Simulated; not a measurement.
Consider the ligand exchange at the Sb–O bond: `CC[O][SbH][SiH3]` + `[SiH3]S` → `[SiH3][S][SbH][SiH3]` + `CCO`.

Calculated with an electronic-structure code (gas phase, PBE0-D4/def2-TZVP geometries, no zero-point term in ΔE). CCSD(T)/CBS adds triple-zeta CCSD(T) − MP2 to the extrapolated MP2 energy (def2 sets, frozen cores). Functionals use def2-TZVPP. def2 core potentials past Kr. For Sb outer-core shells are correlated without core-valence functions, which leaves a few kJ/mol of doubt a bond. One conformer a species, not always the lowest.

(1) Is it downhill or uphill in electronic energy at CCSD(T)/CBS, and by how much? (Estimate.)

(2) What do these levels give: B2PLYP, MP2/def2-TZVPP, SCS-MP2/def2-TZVPP, CCSD(T)/def2-TZVPP, MP2/CBS(def2), CCSD/CBS(def2)? (Best estimate.)

Largest T1 diagnostic among the species: 0.014.

## Answers

(1) The program gave: Downhill: ΔE = -62.0 kJ/mol.

(2) The program gave: B2PLYP -55.7, MP2/def2-TZVPP -65.5, SCS-MP2/def2-TZVPP -58.5, CCSD(T)/def2-TZVPP -58.0, MP2/CBS(def2) -69.4, CCSD/CBS(def2) -61.4 kJ/mol.

The D4 term adds −5.5 kJ/mol with B3LYP and −2.7 kJ/mol with PBE0; it sums over pairs of atoms, weighted by their polarisabilities, and B3LYP, whose exchange is more repulsive, gets the larger term. From PBE to PBE0 (25 % exact exchange), in def2-TZVPP and without D4, ΔE moves by −6.2 kJ/mol.

B3LYP here is the variant with VWN-RPA as its local correlation; programs differ in this.

Wall-clock times of runs on species here (6 to 14 atoms): PBE0-D4/def2-TZVPP single point (4 runs), 2.2 to 5.5 s each on 2 to 4 threads, plus one NVIDIA H100 GPU for one of the runs; PBE0-D4/def2-TZVP vibrational analysis (3 runs), 28 s to 5.6 min each on 2 to 4 threads. The processor was AMD EPYC 7R13 (where recorded). Some hosts and some GPUs were shared, and the program was a development build.
